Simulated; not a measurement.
The numbers below are computed, except where a source is named.
Bh VIII, 100 electrons, occupied as [Rn] 5f14 (the NIST ground configuration).

Code: a radial shooting solver on a logarithmic mesh with Libxc functionals. Model: Dirac Kohn-Sham, LB94 model potential, spin-unpolarised, spherical densities, finite nucleus; Fermi nuclear charge, rms radius 5.97 fm (estimated from 0.836 A^(1/3) + 0.57 fm).

Energy parts (hartree):
kinetic: 57015.4360
electron-nucleus: -112994.9738
Hartree: 14835.8177
(The LB94 potential has no energy functional, so no total or exchange-correlation energy is given.)

Orbitals (lengths in bohr, moments of r in powers of bohr; r(90%) holds 90 % of the orbital's charge):
| orbital | occ. | eigenvalue (hartree) | <r> | r(90%) |
|---|---|---|---|---|
| 1s1/2 | 2 | -6241.680 | 0.01068 | 0.0202 |
| 2s1/2 | 2 | -1244.175 | 0.04386 | 0.0705 |
| 2p1/2 | 2 | -1210.507 | 0.03445 | 0.0598 |
| 2p3/2 | 4 | -899.9442 | 0.04697 | 0.0765 |
| 3s1/2 | 2 | -331.6193 | 0.1155 | 0.172 |
| 3p1/2 | 2 | -315.1752 | 0.1072 | 0.164 |
| 3p3/2 | 4 | -240.9477 | 0.1295 | 0.194 |
| 3d3/2 | 4 | -214.7869 | 0.1106 | 0.172 |
| 3d5/2 | 6 | -201.3863 | 0.1169 | 0.180 |
| 4s1/2 | 2 | -94.64145 | 0.2486 | 0.356 |
| 4p1/2 | 2 | -86.71098 | 0.2444 | 0.355 |
| 4p3/2 | 4 | -66.04521 | 0.2857 | 0.411 |
| 4d3/2 | 4 | -53.49293 | 0.2777 | 0.410 |
| 4d5/2 | 6 | -49.99483 | 0.2890 | 0.425 |
| 4f5/2 | 6 | -33.50542 | 0.2690 | 0.410 |
| 4f7/2 | 8 | -32.49315 | 0.2743 | 0.417 |
| 5s1/2 | 2 | -25.83724 | 0.4954 | 0.699 |
| 5p1/2 | 2 | -22.39265 | 0.5056 | 0.719 |
| 5p3/2 | 4 | -16.63330 | 0.5914 | 0.839 |
| 5d3/2 | 4 | -11.57754 | 0.6337 | 0.916 |
| 5d5/2 | 6 | -10.75083 | 0.6608 | 0.955 |
| 6s1/2 | 2 | -7.12651 | 1.039 | 1.46 |
| 6p1/2 | 2 | -5.95859 | 1.116 | 1.58 |
| 5f5/2 | 6 | -4.95657 | 0.8090 | 1.24 |
| 6p3/2 | 4 | -4.83042 | 1.323 | 1.87 |
| 5f7/2 | 8 | -4.80239 | 0.8287 | 1.27 |

The highest occupied level is 5f7/2 at -130.68 eV. The density falls to 0.001 e/bohr^3 at r = 2.69 bohr. Summed over all electrons, <r^2> = 34.57 bohr^2, which gives a Langevin (diamagnetic) susceptibility term of -27.4 x 10^-6 cm^3/mol. The electron density at the nucleus is 2.249e+07 e/bohr^3. For comparison, the ionisation energy in NIST's Atomic Spectra Database is 134 eV (theoretical). In exact Kohn-Sham theory the highest level is minus the ionisation energy, but local and semilocal functionals leave it too shallow, through self-interaction and a potential that decays too fast; potentials with the right tail come closer.

The calculation behind this took 0.14 s on one thread (processor not recorded).
